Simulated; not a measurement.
Values are calculated unless marked as measured or tabulated.
Isoelectronic series with 16 electrons, all held in the configuration [Ne] 3s2 3p4, which need not be the ground one along the series. Code: a radial shooting solver on a logarithmic mesh with Libxc functionals. Model: scalar-relativistic Kohn-Sham, LDA (Slater exchange, Perdew-Wang correlation), spin-polarised, spherical densities, point nucleus; open shells are filled with parallel spins first (spin-orbit coupling, left out, can overturn this in heavy ions). Total energies (hartree) and orbital eigenvalues (eV):

[
 {"ion": "S", "E (hartree)": "-397.85962", "3p down": "-6.2068", "3p up": "-7.7160", "3s down": "-16.2570"},
 {"ion": "Cr8+", "E (hartree)": "-1026.13710", "3p down": "-197.2398", "3p up": "-201.3277", "3s down": "-227.3079"},
 {"ion": "Ge16+", "E (hartree)": "-1964.04720", "3p down": "-589.3641", "3p up": "-595.8607", "3s down": "-642.5411"},
 {"ion": "Zr24+", "E (hartree)": "-3220.29904", "3p down": "-1180.686", "3p up": "-1189.592", "3s down": "-1263.297"},
 {"ion": "Cd32+", "E (hartree)": "-4807.48573", "3p down": "-1974.259", "3p up": "-1985.599", "3s down": "-2097.402"},
 {"ion": "Ba40+", "E (hartree)": "-6742.4628", "3p down": "-2974.801", "3p up": "-2988.612", "3s down": "-3156.409"},
 {"ion": "Gd48+", "E (hartree)": "-9047.3420", "3p down": "-4188.408", "3p up": "-4204.738", "3s down": "-4456.101"},
 {"ion": "Hf56+", "E (hartree)": "-11751.0683", "3p down": "-5622.559", "3p up": "-5641.466", "3s down": "-6017.723"},
 {"ion": "Hg64+", "E (hartree)": "-14891.9226", "3p down": "-7286.206", "3p up": "-7307.760", "3s down": "-7870.040"},
 {"ion": "Ra72+", "E (hartree)": "-18521.6630", "3p down": "-9189.905", "3p up": "-9214.193", "3s down": "-10052.75"}
]

Cost: 10 timed runs behind this took 0.11 to 0.13 s of wall time each (median 0.12 s), on one thread (processor not recorded).
